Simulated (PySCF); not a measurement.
A mixed set of molecules. The calculation used TDDFT PBE0/def2-SVPD, vertical, gas phase, core orbitals frozen in the response (PySCF). Geometries: GFN2-xTB; one conformer of each isolated species. Triplets are in the Tamm–Dancoff approximation.

Problem. Rank by computed lowest singlet excitation energy, lowest first.
A. `[SiH3]CC([SiH3])[SiH3]`
B. `C=C/C(C)=N\NC`
C. `c1nncs1`
D. `C=CCN(N)C=C`

Solution. B (4.45 eV), C (4.62 eV), D (4.97 eV), A (6.76 eV).

```tsv
SMILES	S1 (eV)	HOMO (eV)	α (au)	LUMO (eV)	first f ≥ 0.01 (nm)	S1 mainly
C=C/C(C)=N\NC	4.45	-5.82	89.3	-0.91	279	H→L (96%)
c1nncs1	4.62	-7.72	51.5	-1.40	193	H→L (100%)
C=CCN(N)C=C	4.97	-5.89	81.2	0.14	250	H→L (98%)
[SiH3]CC([SiH3])[SiH3]	6.76	-7.87	107.4	0.04	170	H→L (99%)
```

H and L stand for HOMO and LUMO.

- `C=C/C(C)=N\NC`: Löwdin shares by element: HOMO nitrogen 48%, carbon 28% or more (atoms not listed hold the other 24%); LUMO carbon 57% or more, nitrogen 21% or more (atoms not listed hold the other 22%).
- `c1nncs1`: Löwdin shares by element: HOMO nitrogen 76%, carbon 16%; LUMO carbon 43%, sulfur 26%, nitrogen 12% or more (atoms not listed hold the other 18%).
- `C=CCN(N)C=C`: Löwdin shares by element: HOMO carbon 44% or more, nitrogen 36% (atoms not listed hold the other 19%); LUMO carbon 67% or more, hydrogen 12% or more (atoms not listed hold the other 21%).
- `[SiH3]CC([SiH3])[SiH3]`: Löwdin shares by element: HOMO carbon 44%, silicon 26% or more (atoms not listed hold the other 30%); LUMO silicon 42%, carbon 8% or more (atoms not listed hold the other 50%).

Cost: 4 timed runs behind this (TDDFT PBE0/def2-SVPD; inputs of 7 to 17 atoms) took 6.4 to 48 s of wall time each, on one thread of Arm Neoverse V1 or Arm Neoverse V2 (where recorded). Some hosts were shared, so the times are rough.
